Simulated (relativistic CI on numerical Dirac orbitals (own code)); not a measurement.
**Radial parameters of Bh⁷⁹⁺**

Calculated at this level of theory: Dirac-Coulomb-Breit CI, orbitals from a KLI potential per configuration, a model potential for QED, unscaled Slater integrals (own radial code, finite nucleus).

Slater integrals F^k, G^k are unscaled and averaged over j, outside the closed core [Ne] 3s2; ζ comes from projecting the Hamiltonian with its Breit term on Σ l·s of the shell.

- 3p6.3d9.4s: ζ(3d) = 1.2363e+06, G^2(3d,4s) = 113060 cm⁻¹; <r>(3d) = 0.1101, <r^2>(3d) = 0.01409, <r>(4s) = 0.2233, <r^2>(4s) = 0.05647 (bohr units).
- 3p6.3d9.4p: ζ(3d) = 1.2366e+06, F^2(3d,4p) = 321740, G^1(3d,4p) = 103460, G^3(3d,4p) = 105590, ζ(4p) = 4.0931e+06 cm⁻¹; <r>(3d) = 0.1101, <r^2>(3d) = 0.01408, <r>(4p) = 0.2359, <r^2>(4p) = 0.06361 (bohr units).
- 3p6.3d9.4d: ζ(3d) = 1.2364e+06, F^2(3d,4d) = 338930, F^4(3d,4d) = 175480, G^0(3d,4d) = 104400, G^2(3d,4d) = 136590, G^4(3d,4d) = 108940, ζ(4d) = 461810 cm⁻¹; <r>(3d) = 0.1102, <r^2>(3d) = 0.01409, <r>(4d) = 0.2349, <r^2>(4d) = 0.06335 (bohr units).

Averages of the first 10 configurations, taken without configuration mixing, which lowers the lowest level and can move excited configurations by several eV; other configurations of the list can lie among them:

```
Configuration  Parity  States  Average energy above the lowest level (eV)
     3p6.3d10    even       1                                         0.7
   3p6.3d9.4s    even      20                                      3813.1
   3p6.3d9.4p     odd      60                                      4510.9
   3p6.3d9.4d    even     100                                      5111.0
  3p5.3d10.4s     odd      12                                      5387.1
   3p6.3d9.4f     odd     140                                      5457.3
  3p6.3d8.4s2    even      45                                      7681.0
  3p5.3d10.4p    even      36                                      6085.4
3p6.3d8.4s.4p     odd     540                                      8369.2
  3p5.3d10.4d     odd      60                                      6684.2
```

Run time: the calculation behind this took 1.5 s on one thread (processor not recorded).
